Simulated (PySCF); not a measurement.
The aim was a calculation of C6H14BO2, charge +1, singlet, geometry from GFN2-xTB (a state made from the parent by changing its charge) with HF/STO-3G (PySCF).

Here is a job for PySCF.
```python
from pyscf import gto, scf

mol = gto.M(
    atom='''
C     2.96317956    1.18476801    0.62094433
C     2.58051972    0.14879604   -0.42069068
C     3.12348349   -1.23577095   -0.11563124
O     1.13701180    0.07292265   -0.49535854
B    -0.00067885   -0.11858499   -0.06626367
O    -1.13873377   -0.37372545    0.32727405
C    -2.58114361   -0.25777885    0.35979258
C    -2.94966756    1.17557007    0.69798031
C    -3.13467295   -0.71885513   -0.97658708
H     4.04299618    1.30141968    0.62563662
H     2.64416335    0.87004232    1.61190495
H     2.51665836    2.14926755    0.39275740
H     2.88638168    0.47338748   -1.42173933
H     2.78595596   -1.95695273   -0.85557903
H     4.20888899   -1.20479628   -0.13904308
H     3.07594636   -1.28506133    0.03243048
H    -2.88903868   -0.93752440    1.16238597
H    -4.02838961    1.25012099    0.80012942
H    -2.62858199    1.85177994   -0.09098790
H    -2.49586615    1.48280959    1.63679764
H    -2.81582930   -0.05320582   -1.77532808
H    -2.80706180   -1.72991203   -1.20459058
H    -4.21986813   -0.71309059   -0.93264588
''',
    basis='sto-3g',
    charge=1,
    verbose=4,
)

mf = scf.RHF(mol)
mf.kernel()
```

What the program printed (banner, timings and long lists left out):

```
PySCF version 2.14.0

[INPUT] verbose = 4
[INPUT] num. atoms = 23
[INPUT] num. electrons = 70
[INPUT] charge = 1
[INPUT] spin (= nelec alpha-beta = 2S) = 0
[INPUT] symmetry False subgroup None
[INPUT] Mole.unit = angstrom
[INPUT] Symbol           X                Y                Z      unit          X                Y                Z       unit  Magmom
[...]
nuclear repulsion = 461.202131295547
number of shells = 41
number of NR pGTOs = 177
number of NR cGTOs = 59
basis = sto-3g
ecp = {}

******** <class 'pyscf.scf.hf.RHF'> ********
method = RHF
initial guess = minao
damping factor = 0
level_shift factor = 0
DIIS = <class 'pyscf.scf.diis.CDIIS'>
diis_start_cycle = 1
diis_space = 8
diis_damp = 0
SCF conv_tol = 1e-09
SCF conv_tol_grad = None
SCF max_cycles = 50
direct_scf = True
direct_scf_tol = 1e-13
Set gradient conv threshold to 3.16228e-05
Initial guess from minao.
init E= -399.04750704336
[...]
cycle= 1 E= -394.36490028341  delta_E= 4.68  |g|= 0.609  |ddm|= 5.83
[...]
cycle= 2 E= -394.481562835206  delta_E= -0.117  |g|= 0.182  |ddm|= 0.942
[...]
cycle= 3 E= -394.490933081363  delta_E= -0.00937  |g|= 0.0405  |ddm|= 0.243
[...]
cycle= 4 E= -394.491709784732  delta_E= -0.000777  |g|= 0.0102  |ddm|= 0.0825
[...]
cycle= 5 E= -394.491743974761  delta_E= -3.42e-05  |g|= 0.00251  |ddm|= 0.0156
[...]
cycle= 6 E= -394.491746540204  delta_E= -2.57e-06  |g|= 0.000919  |ddm|= 0.00485
[...]
cycle= 7 E= -394.491746854272  delta_E= -3.14e-07  |g|= 0.000197  |ddm|= 0.0014
[...]
cycle= 8 E= -394.49174688028  delta_E= -2.6e-08  |g|= 4.46e-05  |ddm|= 0.000517
[...]
cycle= 9 E= -394.491746882431  delta_E= -2.15e-09  |g|= 1.44e-05  |ddm|= 0.000145
[...]
cycle= 10 E= -394.49174688267  delta_E= -2.39e-10  |g|= 3.73e-06  |ddm|= 5.24e-05
[...]
Extra cycle  E= -394.49174688268  delta_E= -9.89e-12  |g|= 1.82e-06  |ddm|= 7.7e-06
converged SCF energy = -394.49174688268
```

Task: Diagnose this run.

Result: Atom 16 was placed far too close to atom 3. The run ends without an error, but with the wrong result: -394.49175 Eh against -404.62088 Eh for the correct input (10.13 Eh). Signs: nuclear repulsion 461.20 Eh in place of 443.53 Eh. Mend: move it back to a bonding distance.
```diff
-H     3.07594636   -1.28506133    0.03243048
+H     2.80656929   -1.56437349    0.87144688
```
